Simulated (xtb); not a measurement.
xtb input (GFN2-xTB):

```bash
xtb mol.xyz --gfn 2 --sp --chrg 0 --uhf 0
```
mol.xyz:
```
8

Ga     1.69086545    -0.00603999     0.00379192
Ga    -1.69086545     0.00603999    -0.00379192
Cl     0.00602372     1.68750091     0.00189410
H      2.29560098    -0.00980256     1.43274245
H      2.30201533    -0.00662072    -1.42243188
Cl    -0.00602372    -1.68750091    -0.00189410
H     -2.30201533     0.00662072     1.42243188
H     -2.29560098     0.00980256    -1.43274245
```

Output:

```
           -------------------------------------------------
          |                Calculation Setup                |
           -------------------------------------------------

           -------------------------------------------------
          |                 G F N 2 - x T B                 |
           -------------------------------------------------

        Reference                      10.1021/acs.jctc.8b01176
      * Hamiltonian:
        H0-scaling (s, p, d)           1.850000    2.230000    2.230000
        zeta-weighting                 0.500000
      * Dispersion:
        s8                             2.700000
        a1                             0.520000
        a2                             5.000000
        s9                             5.000000
      * Repulsion:
        kExp                           1.500000    1.000000
        rExp                           1.000000
      * Coulomb:
        alpha                          2.000000
        third order                    shell-resolved
        anisotropic                    true
        a3                             3.000000
        a5                             4.000000
        cn-shift                       1.200000
        cn-exp                         4.000000
        max-rad                        5.000000

          ...................................................
          :                      SETUP                      :
          :.................................................:
          :  # basis functions                  44          :
          :  # atomic orbitals                  40          :
          :  # shells                           16          :
          :  # electrons                        24          :
          :  max. iterations                   250          :
          :  Hamiltonian                  GFN2-xTB          :
          :  restarted?                      false          :
          :  GBSA solvation                  false          :
          :  PC potential                    false          :
          :  electronic temp.          300.0000000     K    :
          :  accuracy                    1.0000000          :
          :  -> integral cutoff          0.2500000E+02      :
          :  -> integral neglect         0.1000000E-07      :
          :  -> SCF convergence          0.1000000E-05 Eh   :
          :  -> wf. convergence          0.1000000E-03 e    :
          :  Broyden damping             0.4000000          :
          :  net charge                          0          :
          :  unpaired electrons                  0          :
          ...................................................

 iter      E             dE          RMSdq      gap      omega  full diag
   1    -13.5972171 -0.135972E+02  0.180E+01    7.31       0.0  T
   2    -13.6983980 -0.101181E+00  0.113E+01    6.62       1.0  T
   3    -13.6974131  0.984939E-03  0.241E+00    6.35       1.0  T
   4    -13.7010580 -0.364486E-02  0.756E-01    6.52       1.0  T
   5    -13.7014112 -0.353262E-03  0.326E-01    6.48       1.0  T
   6    -13.7014134 -0.213159E-05  0.449E-02    6.48       1.0  T
   7    -13.7014165 -0.316101E-05  0.661E-03    6.48       5.3  T
   8    -13.7014166 -0.101834E-06  0.490E-03    6.48       7.2  T
   9    -13.7014167 -0.405625E-07  0.112E-03    6.48      31.5  T
  10    -13.7014167 -0.157379E-08  0.600E-04    6.48      58.9  T
  11    -13.7014167 -0.674124E-09  0.292E-04    6.48     121.2  T

   *** convergence criteria satisfied after 11 iterations ***

         #    Occupation            Energy/Eh            Energy/eV
      -------------------------------------------------------------
         1        2.0000           -1.0978531             -29.8741
       ...           ...                  ...                  ...
         6        2.0000           -0.4814967             -13.1022
         7        2.0000           -0.4763598             -12.9624
         8        2.0000           -0.4725351             -12.8583
         9        2.0000           -0.4693177             -12.7708
        10        2.0000           -0.4633406             -12.6081
        11        2.0000           -0.4515346             -12.2869
        12        2.0000           -0.4412174             -12.0061 (HOMO)
        13                         -0.2030687              -5.5258 (LUMO)
        14                         -0.1852848              -5.0419
        15                         -0.1768391              -4.8120
        16                         -0.1624233              -4.4198
        17                         -0.1241967              -3.3796
       ...                                ...                  ...
        40                          1.2062722              32.8243
      -------------------------------------------------------------
                  HL-Gap            0.2381486 Eh            6.4804 eV
             Fermi-level           -0.3221430 Eh           -8.7660 eV

 SCC (total)                   0 d,  0 h,  0 min,  0.009 sec
 SCC setup                      ...        0 min,  0.000 sec (  1.120%)
 Dispersion                     ...        0 min,  0.000 sec (  0.391%)
 classical contributions        ...        0 min,  0.000 sec (  0.220%)
 integral evaluation            ...        0 min,  0.002 sec ( 19.231%)
 iterations                     ...        0 min,  0.004 sec ( 48.347%)
 molecular gradient             ...        0 min,  0.002 sec ( 29.150%)
 printout                       ...        0 min,  0.000 sec (  1.388%)

         :::::::::::::::::::::::::::::::::::::::::::::::::::::
         ::                     SUMMARY                     ::
         :::::::::::::::::::::::::::::::::::::::::::::::::::::
         :: total energy             -13.682906038631 Eh    ::
         :: gradient norm              0.032858195015 Eh/a0 ::
         :: HOMO-LUMO gap              6.480354431726 eV    ::
         ::.................................................::
         :: SCC energy               -13.701411366636 Eh    ::
         :: -> isotropic ES            0.032255662373 Eh    ::
         :: -> anisotropic ES          0.000462112322 Eh    ::
         :: -> anisotropic XC          0.001216322364 Eh    ::
         :: -> dispersion             -0.006925611310 Eh    ::
         :: repulsion energy           0.018505328005 Eh    ::
         :: add. restraining           0.000000000000 Eh    ::
         :: total charge              -0.000000000000 e     ::
         :::::::::::::::::::::::::::::::::::::::::::::::::::::

           -------------------------------------------------
          |                Property Printout                |
           -------------------------------------------------

    * Orbital Energies and Occupations

         #    Occupation            Energy/Eh            Energy/eV
      -------------------------------------------------------------
         1        2.0000           -1.0978531             -29.8741
         2        2.0000           -1.0928800             -29.7388
         3        2.0000           -0.6031069             -16.4114
         4        2.0000           -0.5900817             -16.0569
         5        2.0000           -0.4916639             -13.3789
         6        2.0000           -0.4814967             -13.1022
         7        2.0000           -0.4763598             -12.9624
         8        2.0000           -0.4725351             -12.8583
         9        2.0000           -0.4693177             -12.7708
        10        2.0000           -0.4633406             -12.6081
        11        2.0000           -0.4515346             -12.2869
        12        2.0000           -0.4412174             -12.0061 (HOMO)
        13                         -0.2030687              -5.5258 (LUMO)
Note: The following floating-point exceptions are signalling: IEEE_UNDERFLOW_FLAG IEEE_DENORMAL
normal termination of xtb
        14                         -0.1852848              -5.0419
        15                         -0.1768391              -4.8120
        16                         -0.1624233              -4.4198
        17                         -0.1241967              -3.3796
        18                         -0.1218906              -3.3168
        19                         -0.0649513              -1.7674
        20                         -0.0643371              -1.7507
        21                         -0.0360373              -0.9806
        22                         -0.0209266              -0.5694
        23                         -0.0193455              -0.5264
       ...                                ...                  ...
        40                          1.2062722              32.8243
      -------------------------------------------------------------
                  HL-Gap            0.2381486 Eh            6.4804 eV
             Fermi-level           -0.3221430 Eh           -8.7660 eV

     #   Z          covCN         q      C6AA      α(0)
     1  31 Ga       3.393     0.143   215.113    32.891
     2  31 Ga       3.393     0.143   215.113    32.891
     3  17 Cl       1.505    -0.100   102.312    15.475
     4   1 H        0.905    -0.021     3.457     2.909
     5   1 H        0.905    -0.021     3.457     2.909
     6  17 Cl       1.505    -0.100   102.312    15.475
     7   1 H        0.905    -0.021     3.457     2.909
     8   1 H        0.905    -0.021     3.457     2.909

 Mol. C6AA /au·bohr⁶  :       3168.350950
 Mol. C8AA /au·bohr⁸  :     213686.179528
 Mol. α(0) /au        :        108.367130

Wiberg/Mayer (AO) data.
largest (>0.10) Wiberg bond orders for each atom

 ---------------------------------------------------------------------------
     #   Z sym  total        # sym  WBO       # sym  WBO       # sym  WBO
 ---------------------------------------------------------------------------
     1  31 Ga   3.026 --     4 H    0.788     5 H    0.788     6 Cl   0.681
                             3 Cl   0.681
     2  31 Ga   3.026 --     8 H    0.788     7 H    0.788     3 Cl   0.681
                             6 Cl   0.681
     3  17 Cl   1.540 --     2 Ga   0.681     1 Ga   0.681
     4   1 H    0.999 --     1 Ga   0.788     5 H    0.133
     5   1 H    0.999 --     1 Ga   0.788     4 H    0.133
     6  17 Cl   1.540 --     1 Ga   0.681     2 Ga   0.681
     7   1 H    0.999 --     2 Ga   0.788     8 H    0.133
     8   1 H    0.999 --     2 Ga   0.788     7 H    0.133
 ---------------------------------------------------------------------------

Topologies differ in total number of bonds
Writing topology from bond orders to xtbtopo.mol

molecular dipole:
                 x           y           z       tot (Debye)
 q only:       -0.000       0.000       0.000
   full:       -0.000       0.000       0.000       0.000
molecular quadrupole (traceless):
                xx          xy          yy          xz          yz          zz
 q only:        2.647      -0.018      -2.394       0.006      -0.002      -0.253
  q+dip:       -1.002      -0.004      -2.208      -0.009      -0.006       3.211
   full:        3.387      -0.015      -0.680       0.014       0.002      -2.707

           -------------------------------------------------
          | TOTAL ENERGY              -13.682906038631 Eh   |
          | GRADIENT NORM               0.032858195015 Eh/α |
          | HOMO-LUMO GAP               6.480354431726 eV   |
           -------------------------------------------------

------------------------------------------------------------------------
------------------------------------------------------------------------
 total:
 SCF:
```
